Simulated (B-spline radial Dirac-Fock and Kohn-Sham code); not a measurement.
## Scattering functions of Tm⁶⁰⁺

System: the Tm⁶⁰⁺ ion in the configuration [He] 2s2 2p5.

Input file task.json (cfg lists n, l and occupation; rrms is the nuclear radius in fm):

```json
{"items": [{
  "Z": 69,
  "q": 60,
  "cfg": [[1, 0, 2], [2, 0, 2], [2, 1, 5]],
  "A": 169,
  "rrms": 5.2256,
  "do": ["scatter"],
  "s": [0.0, 0.06, 0.08, 0.1, 0.12, 0.15, 0.18, 0.22, 0.28, 0.34, 0.42, 0.52, 0.64, 0.79, 0.98, 1.21, 1.5, 1.85, 2.29, 2.83, 3.5, 4.33, 5.35],
  "pz": [0, 0.1, 0.14, 0.2, 0.29, 0.4, 0.57, 0.81, 1.2, 1.6, 2.3, 3.3, 4.7, 6.6, 9.4, 13.0, 19.0, 27.0, 38.0, 54.0, 77.0],
  "hv_scatter": [1000, 8047.8, 17479.3, 20000, 30000, 50000, 200000, 1000000]
}]}
```

Command: `python xray_run.py task.json out`

Method: relativistic Hartree-Fock (Dirac-Fock) wave functions, averaged over the configuration. Computed with a radial B-spline solver. f₀ is the Fourier transform of the spherical electron density, S the Waller-Hartree incoherent function, and s = sin θ/λ.

```csv
s (Å⁻¹),f₀,S
0,9.000,0.000
0.06,8.999,0.002
0.08,8.998,0.003
0.1,8.996,0.004
0.12,8.995,0.006
0.15,8.992,0.010
0.18,8.988,0.014
0.22,8.982,0.021
0.28,8.971,0.035
0.34,8.958,0.051
0.42,8.936,0.078
0.52,8.902,0.119
0.64,8.852,0.179
0.79,8.776,0.271
0.98,8.658,0.411
1.21,8.486,0.616
1.5,8.226,0.920
1.85,7.860,1.343
2.29,7.335,1.933
2.83,6.631,2.698
3.5,5.730,3.631
4.33,4.676,4.660
5.35,3.587,5.652
```

f₀ starts at the number of electrons, 9, and has fallen to half at s ≈ 4.49 Å⁻¹. The sum of ⟨r²⟩ over the electrons is 0.04966 bohr².
